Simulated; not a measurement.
Start from `[SiH3]O[SiH]([SiH3])Cl` and change one atom or group to get `CO[SiH]([SiH3])Cl`.

PBE0-D4/def2-TZVP geometries, multiplicity 1. Each molecule was computed in one conformer, which needn't be the lowest.

```csv
property,`[SiH3]O[SiH]([SiH3])Cl`
HOMO energy (ωB97M-V/def2-TZVPP) / eV,-10.07
zero-point energy (PBE0-D4/def2-TZVP) / kJ/mol,172.3
LUMO energy (B3LYP/def2-TZVPP) / eV,-0.69
HOMO–LUMO gap (PBE0/def2-TZVPP) / eV,7.47
HOMO–LUMO gap (ωB97M-V/def2-TZVPP) / eV,11.28
HOMO energy (PBE/def2-TZVPP) / eV,-6.80
```

(1) Give the same properties after the change, and the shifts. (An estimate is asked.)

Results:

(1) The calculation gave: 
| property | `CO[SiH]([SiH3])Cl` | shift |
| --- | --- | --- |
| HOMO energy (ωB97M-V/def2-TZVPP) / eV | -10.16 | -0.09 |
| zero-point energy (PBE0-D4/def2-TZVP) / kJ/mol | 205.1 | 32.8 |
| LUMO energy (B3LYP/def2-TZVPP) / eV | -0.33 | 0.36 |
| HOMO–LUMO gap (PBE0/def2-TZVPP) / eV | 7.92 | 0.45 |
| HOMO–LUMO gap (ωB97M-V/def2-TZVPP) / eV | 11.78 | 0.50 |
| HOMO energy (PBE/def2-TZVPP) / eV | -6.87 | -0.07 |

With PBE0 the HOMO falls by 0.09 eV and the LUMO rises by 0.36 eV, so the gap widens by about 0.45 eV. PBE moves the HOMO by -0.07 eV and ωB97M-V by -0.09 eV.

Positive LUMOs are unbound, so they and the gaps depend on the basis.

B3LYP here is the variant with VWN-RPA as its local correlation; programs differ in this.

Wall times of runs on species here (12 atoms): PBE0-D4/def2-TZVPP single point (2 runs), 3.9 to 5.5 s each; B97M-V/def2-TZVPP single point (2 runs), 12 s each; PBE0-D4/def2-TZVP relaxation (2 runs), 51 s to 2.1 min each; PBE0-D4/def2-TZVP vibrational analysis (2 runs), 3.2 to 3.6 min each. They ran on 4 threads of AMD EPYC 7B13 or Arm Neoverse V2. The hosts were shared, and the program was a development build.
